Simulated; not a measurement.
Fr5+, 82 electrons, occupied as [Hg] 6p2. Method: scalar-relativistic Kohn-Sham, r2SCAN, spin-unpolarised, spherical densities, finite nucleus; meta-GGA in the generalised Kohn-Sham scheme; Fermi nuclear charge, rms radius 5.6951 fm; computed with a radial shooting solver on a logarithmic mesh with Libxc functionals.

Normalised radial functions P(r) = r R(r), r in bohr:

```
   r/bohr * 4d, o 5d, + 6s (the largest magnitude, 1.75, reaches the edge; | marks zero, & curves that meet)
0.0008962                             &+
 0.001205                             &+
  0.00162                             &+
 0.002161                             &+
 0.002905                             & +
 0.003906                             & +
 0.005251                             & +
 0.007004                             & +
 0.009416                             & +
  0.01266                             o&
  0.01702                             &*
  0.02288                            +|o*
  0.03052                           + | o *
  0.04103                          +  |  o   *
  0.05517                           + |   o      *
  0.07417                             |+    o        *
  0.09893                             |  +  o          *
    0.133                             |   &       *
   0.1788                            &+
   0.2404            *        o  +    |
   0.3207  *                 o    +   |
   0.4311    *                     o  | +
   0.5796              *              |       &
   0.7793                       *     |   +            o
    1.039                       +    *|                o
    1.397               +             *          o
    1.879                +            *    o
    2.526                       +     *o
    3.369                           + &
     4.53                             &
     6.09                             &
```

4d: eigenvalue -616.63 eV, 1 radial node at r = 0.177 bohr, <r> = 0.391 bohr, 90 % of the charge inside 0.580 bohr. 5d: eigenvalue -112.02 eV, 2 radial nodes at r = 0.169, 0.470 bohr, <r> = 1.02 bohr, 90 % of the charge inside 1.50 bohr. 6s: eigenvalue -78.235 eV, 5 radial nodes at r = 0.0170, 0.0690, 0.177, 0.394, 0.878 bohr, <r> = 1.66 bohr, 90 % of the charge inside 2.34 bohr.

Time and hardware: the run behind this took 0.19 s of wall time on one thread (processor not recorded).
